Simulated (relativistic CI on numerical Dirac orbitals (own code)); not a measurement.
Calculated at this level of theory: Dirac-Coulomb-Breit CI, separate exchange-only KLI orbitals for each configuration, a model potential for QED, unscaled Slater integrals (own radial code, finite nucleus).

Configurations in the expansion (outside the closed core [Ne]): 3s2 3p6 3d6, 3s2 3p5 3d7, 3s2 3p4 3d8, 3s 3p6 3d7, 3p6 3d8, 3s2 3p6 3d5 4s, 3s 3p5 3d8, 3s2 3p6 3d5 4p, 3s2 3p6 3d5 4d, 3s2 3p4 3d7 4s, 3s2 3p5 3d6 4s, 3s2 3p6 3d4 4s2, 3s2 3p6 3d5 4f, 3s2 3p4 3d7 4p, 3s2 3p6 3d4 4s 4p, 3s2 3p5 3d6 4p, 3s2 3p4 3d7 4d, 3s2 3p5 3d5 4s2, 3s2 3p6 3d5 5s, 3s2 3p5 3d6 4d, 3s2 3p6 3d5 5d, 3s2 3p6 3d5 6s, 3p6 3d7 4p. Levels of other configurations are missing.

At this charge energies of transitions that change n are usually good to better than 1 %, and those within a shell (Δn = 0) to a few per cent.

Outline of the computed level scheme of Ts XCIV. Lowest level of each configuration: 3s2 3p6 3d6 3F_4 at 0.00 eV; 3s2 3p5 3d7 5G°_6 at 1192.84 eV.

Some strong electric-dipole decays among the lowest 45 levels: 3s2 3p5 3d7 3D°_3 → 3s2 3p6 3d6 3F_4 (1.7e+13 s⁻¹); 3s2 3p5 3d7 3F°_4 → 3s2 3p6 3d6 3F_4 (1.4e+13 s⁻¹); 3s2 3p5 3d7 3P°_1 → 3s2 3p6 3d6 3P_2 (1.2e+13 s⁻¹); 3s2 3p5 3d7 3P°_1 → 3s2 3p6 3d6 3P_0 (7.7e+12 s⁻¹); 3s2 3p5 3d7 3P°_2 → 3s2 3p6 3d6 3P_2 (7.6e+12 s⁻¹); 3s2 3p5 3d7 1P°_1 → 3s2 3p6 3d6 3P_2 (6.4e+12 s⁻¹); 3s2 3p5 3d7 3D°_3 → 3s2 3p6 3d6 3P_2 (4.6e+12 s⁻¹); 3s2 3p5 3d7 3G°_5 → 3s2 3p6 3d6 3F_4 (2.6e+12 s⁻¹).

LS names give the leading component of a level, which can be under half, so a name can repeat, a term be missing and a line seem to break the LS rules.

Time and hardware: the run behind this needed 15 s of wall time on one thread (processor not recorded).
